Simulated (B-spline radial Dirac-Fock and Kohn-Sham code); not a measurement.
Elastic scattering of 438 eV positrons by the U atom

Model: relativistic (Dirac) partial waves in the static field of the Dirac-Fock atom, without polarisation or absorption potentials. Program: a radial atomic solver.

Input of the calculation (task.json; shells as n, l, electrons):

```json
{"items": [{
  "Z": 92,
  "q": 0,
  "cfg": [[1, 0, 2], [2, 0, 2], [2, 1, 6], [3, 0, 2], [3, 1, 6], [3, 2, 10], [4, 0, 2], [4, 1, 6], [4, 2, 10], [4, 3, 14], [5, 0, 2], [5, 1, 6], [5, 2, 10], [5, 3, 3], [6, 0, 2], [6, 1, 6], [6, 2, 1], [7, 0, 2]],
  "A": 238,
  "rrms": 5.8571,
  "do": "elastic",
  "energies": [[438.0, 1]],
  "theta": [0, 10, 20, 30, 40, 50, 60, 70, 80, 90, 100, 110, 120, 130, 140, 150, 160, 170, 180]
}]}
```

Launch: `python xray2_run.py task.json out`

```
θ (°)  dσ/dΩ (a₀²/sr)
    0             321
   10            42.8
   20            6.12
   30            2.10
   40            1.03
   50           0.582
   60           0.369
   70           0.253
   80           0.184
   90           0.141
  100           0.113
  110          0.0938
  120          0.0802
  130          0.0706
  140          0.0638
  150          0.0590
  160          0.0559
  170          0.0541
  180          0.0535
```

Task: What integrated cross sections go with this distribution?

Result: The total elastic cross section is 20.6 a₀², the first transport cross section 2.11 a₀² and the second, weighted with (3/2) sin²θ, 3.83 a₀². The mean deflection is ⟨1 − cos θ⟩ = 0.102, and 2.6 % of the collisions scatter beyond 90°.
